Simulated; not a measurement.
**Which is lower?**

The two ends of one reaction step of C2H11NSi, closed shell (PBE0-D4/def2-TZVP).

A:

```
atom    x (Å)    y (Å)    z (Å)
 Si1   0.0842  -0.8830  -1.3339
  N2   0.4478  -1.7837   0.0935
  H3   0.3724  -1.6037  -2.6136
  H4  -1.3809  -0.6238  -1.3009
  C5   1.0671   0.7005  -1.3284
  H6  -0.6056   0.2141   1.7043
  C7  -1.1304   1.1334   1.9656
  H8   1.4067  -2.0228   0.2935
  H9  -0.1607  -2.5428   0.3569
 H10   0.8310   1.3029  -0.4490
 H11   0.8501   1.2898  -2.2229
 H12   2.1407   0.4926  -1.3231
 H13  -1.8414   0.9364   2.7682
 H14  -0.4133   1.8850   2.2970
 H15  -1.6676   1.5050   1.0926
```

B:

| atom | x (Å) | y (Å) | z (Å) |
| --- | --- | --- | --- |
| Si1 | -0.8044 | 0.3071 | -0.9708 |
| N2 | 1.1396 | -1.6415 | 1.3627 |
| H3 | -0.8590 | -1.1846 | -1.0515 |
| H4 | -1.7011 | 0.8155 | -2.0512 |
| C5 | 0.9457 | 0.8895 | -1.2734 |
| H6 | 0.8348 | -1.9799 | 2.2672 |
| C7 | -1.4379 | 0.8701 | 0.6951 |
| H8 | 2.0874 | -1.9710 | 1.2262 |
| H9 | 0.5626 | -2.0958 | 0.6646 |
| H10 | 1.5943 | 0.5144 | -0.4783 |
| H11 | 0.9964 | 1.9814 | -1.2735 |
| H12 | 1.3257 | 0.5343 | -2.2340 |
| H13 | -2.4497 | 0.5040 | 0.8836 |
| H14 | -0.7765 | 0.4950 | 1.4796 |
| H15 | -1.4577 | 1.9614 | 0.7538 |

Program: an electronic-structure code. Basis: def2-TZVPP. Cores are frozen in the correlated methods. B3LYP uses VWN-RPA correlation.

Question: Which structure is lower at CCSD(T), and by how much? (An estimate is asked for; the value comes from the calculation.)

Answer: Computed: A, by 0.485 eV (electronic energy, against the other). By their contacts, A is a complex of CH₇NSi ([CH3][SiH2][NH2]) + CH₄ and B is a complex of C₂H₈Si (C[SiH2]C) + NH₃.

All methods give the same order:

| method | E(B) − E(A) (eV) |
| --- | --- |
| SPW92 | 0.425 |
| PBE-D4 | 0.426 |
| BLYP-D4 | 0.495 |
| r2SCAN-D4 | 0.489 |
| B97M-V | 0.485 |
| PBE0-D4 | 0.449 |
| B3LYP-D4 | 0.511 |
| r2SCAN0-D4 | 0.496 |
| BHLYP-D4 | 0.542 |
| CAM-B3LYP-D4 | 0.529 |
| wB97X-V | 0.486 |
| wB97M-V | 0.480 |
| B2PLYP | 0.524 |
| PBE-QIDH | 0.485 |
| RPA on PBE | 0.481 |
| HF | 0.610 |
| MP2 | 0.503 |
| CCSD | 0.500 |
| CCSD(T) | 0.485 |

The T1 diagnostic stays at or below 0.009.

Labels in which every atom is bracketed show which atoms are joined, not bond orders.

For scale, one of the runs: CCSD(T)/def2-TZVPP, 289 basis functions, launched by `dft run in.yaml --threads 8 --pin off --events-out ev --progress --plain --max-ram 19148MiB`. The run took 53 s on 8 CPU threads of a Oxide Virtual Turin-like (shared host), with 8.9 GiB of host memory at its peak.
